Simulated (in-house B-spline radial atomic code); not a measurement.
Inner levels of radon as electrons are removed. A shift is the extra binding of the orbital against the neutral atom ([Xe] 4f14 5d10 6s2 6p6). The density at the nucleus is averaged over the nuclear charge. Computed with an all-electron radial atomic-structure program (B-spline basis): Dirac-Hartree-Fock, jj configuration that fills j = l - 1/2 first, finite nuclei.

A number in brackets counts the electrons of a j subshell.

```
  ion                configuration  shift of 2p3/2 (eV)  shift of 3s1/2 (eV)  shift of 4p3/2 (eV)  radius of 2p3/2 (bohr)  radius of 3s1/2 (bohr)  radius of 4p3/2 (bohr)  Σ<r²> (bohr²)  change of density at nucleus (bohr⁻³)
Rn25+           [Kr] 4d10 4f14 5s1               663.24               644.58                620.9                0.060457                 0.16214                 0.38606         6.5487                               -2481.58
Rn26+               [Kr] 4d10 4f14                706.1               685.13                659.4                0.060454                 0.16214                 0.38542         5.9667                               -6353.08
Rn27+  [Kr] 4d10 4f5/2(6) 4f7/2(7)               767.64               747.51               712.58                0.060457                 0.16211                 0.38359         5.6927                                -6111.4
Rn28+  [Kr] 4d10 4f5/2(6) 4f7/2(6)               830.73               811.39               766.68                 0.06046                 0.16208                 0.38173         5.4316                               -5855.19
Rn29+  [Kr] 4d10 4f5/2(6) 4f7/2(5)               895.34               876.73               821.68                0.060462                 0.16205                 0.37985         5.1824                               -5584.68
Rn30+  [Kr] 4d10 4f5/2(6) 4f7/2(4)               961.46               943.54               877.56                0.060465                 0.16201                 0.37795         4.9444                                -5299.7
Rn31+  [Kr] 4d10 4f5/2(6) 4f7/2(3)              1029.09              1011.78               934.32                0.060468                 0.16196                 0.37604         4.7167                               -5000.43
Rn32+  [Kr] 4d10 4f5/2(6) 4f7/2(2)              1098.22              1081.45               991.94                 0.06047                 0.16192                 0.37412         4.4987                                -4686.7
Rn33+  [Kr] 4d10 4f5/2(6) 4f7/2(1)              1168.84              1152.53              1050.41                0.060473                 0.16186                 0.37218         4.2897                               -4358.72
Rn34+           [Kr] 4d10 4f5/2(6)              1240.94                 1225              1109.71                0.060476                 0.16181                 0.37024         4.0891                               -4016.32
Rn35+           [Kr] 4d10 4f5/2(5)               1315.5              1299.65              1170.96                 0.06048                 0.16175                 0.36821         3.8992                               -3645.23
Rn36+           [Kr] 4d10 4f5/2(4)              1391.54              1375.68              1233.02                0.060483                 0.16168                 0.36618         3.7165                               -3259.65
Rn37+           [Kr] 4d10 4f5/2(3)              1469.08              1453.07              1295.88                0.060486                  0.1616                 0.36415         3.5408                               -2859.32
Rn38+           [Kr] 4d10 4f5/2(2)               1548.1              1531.81              1359.55                 0.06049                 0.16152                 0.36212         3.3716                               -2444.51
Rn39+           [Kr] 4d10 4f5/2(1)               1628.6              1611.89                 1424                0.060494                 0.16144                  0.3601         3.2086                               -2014.98
Rn40+                    [Kr] 4d10              1710.58               1693.3              1489.24                0.060497                 0.16135                 0.35807         3.0514                               -1570.89
Rn41+       [Kr] 4d3/2(4) 4d5/2(5)               1795.7               1771.5              1549.35                0.060487                 0.16124                 0.35642         2.8795                                -989.79
Rn42+       [Kr] 4d3/2(4) 4d5/2(4)              1881.94              1850.57              1610.01                0.060477                 0.16111                 0.35479         2.7117                                -395.75
```

Time and hardware: 19 timed runs behind this took 0.38 to 1.9 s of wall time each (median 0.71 s), on one thread (processor not recorded).
